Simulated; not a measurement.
`[GeH3]/[N]=C1\O[SiH2]1`. Total charge 0; spin multiplicity 1.

Cartesian coordinates in Å:
```
Ge -1.9530 0.7306 0.2096
N -0.7898 -0.3958 -0.7195
C 0.4033 -0.4548 -0.3968
O 1.1555 0.1882 0.5980
Si 2.1540 -0.8627 -0.2972
H -2.0067 0.3288 1.6929
H -3.3248 0.5344 -0.4459
H -1.4968 2.1921 0.0676
H 3.1862 -0.2186 -1.1381
H 2.6721 -2.0422 0.4293
```

(1) List the harmonic frequencies (cm⁻¹, unscaled) at PBE0-D4/def2-TZVP. (Estimate.)

(2) Is this a minimum?

(3) Give the ideal-gas thermochemistry at 298.15 K and 1 bar (rigid rotor, harmonic oscillator; point group Cs, symmetry number 1).

Results:

(1) The program gave: 45, 104, 118, 348, 387, 543, 578, 586, 632, 649, 654, 761, 822, 851, 871, 883, 963, 1034, 1841, 2150, 2156, 2183, 2251, 2273.

(2) Yes, all 24 modes are real.

(3) Zero-point energy 141.6 kJ/mol; H(298) − E = 162.9 kJ/mol; entropy 360.1 J/(mol·K), of which translation 171.2, rotation 115.7, vibration 73.2; G(298) − E = 55.6 kJ/mol. Modes under 100 cm⁻¹ are hindered rotations or soft bends, so the harmonic entropy is rough.

Wall times of runs on this molecule (10 atoms): PBE0-D4/def2-TZVP relaxation, 44 s; PBE0-D4/def2-TZVP vibrational analysis, 3.2 min. They ran on 4 threads (processor not recorded). The program was a development build.
